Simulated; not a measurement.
```yaml
crystal:
  periodic: [false, false, false]
  atoms:
    - {symbol: B, position_ang: [0.147980, -1.665181, 0.400931]}
    - {symbol: C, position_ang: [0.062452, -0.186581, 0.384693]}
    - {symbol: O, position_ang: [1.422942, -0.843378, -0.102122]}
    - {symbol: C, position_ang: [-0.395764, 0.628390, -0.662359]}
    - {symbol: C, position_ang: [-0.918517, 1.855601, -0.586202]}
    - {symbol: F, position_ang: [-0.795860, 2.517958, 0.615764]}
    - {symbol: H, position_ang: [-0.299928, -2.353349, -0.532448]}
    - {symbol: H, position_ang: [0.322841, -2.282068, 1.506727]}
    - {symbol: H, position_ang: [0.321461, 0.349569, 1.343246]}
    - {symbol: H, position_ang: [2.099364, -0.721631, 0.713784]}
    - {symbol: H, position_ang: [-0.530986, 0.183907, -1.668712]}
    - {symbol: H, position_ang: [-1.262196, 2.436421, -1.327407]}
basis:
  gaussian: {orbitals: x2c-TZVPPall, final_grid: {core_spheres: 20, valence_spheres: 16, degree: 47}, nuclear_model: gaussian}
magnetization: {spin_polarized: true, initial_magnetization: 2}
hamiltonian: {xc: {name: wB97}}
```

```sh
$ dft run in.yaml --threads 4 --pin off --events-out ev --progress --plain --max-ram 10444MiB
```

Output, abridged:

```
Functional definition: wB97
1371 factors; their error is unknown
438 factors; integrals over basis functions are off by at most 2.2e-5 eV
mean field evaluation 1: about -8645.3040 eV, gradient 3.1e1 eV
mean field evaluation 2: about -8646.1290 eV, gradient 3.2e1 eV
mean field evaluation 4: about -8649.7277 eV, gradient 2.6e0 eV
mean field evaluation 8: about -8649.9651 eV, gradient 2.3e-1 eV
mean field evaluation 16: about -8649.9299 eV, gradient 6.5e-3 eV
mean field -8649.92987149 eV, -317.8790596441 hartree, gradient 7.9e-5 eV, S^2 2.012967; 0 other end points of the search recorded, 0 dependent functions left out
reference -8649.92986143 eV, -317.8790592745 hartree; 24, 22 occupied and 246, 248 virtual orbitals, 1371 factors
Total energy: -8649.92986143 eV, -317.8790592745 hartree
Relativity: scalar
```

Hardware: 4 threads of an Arm Neoverse V2 on a shared host. Wall time 9 s, peak host memory 0.68 GiB.
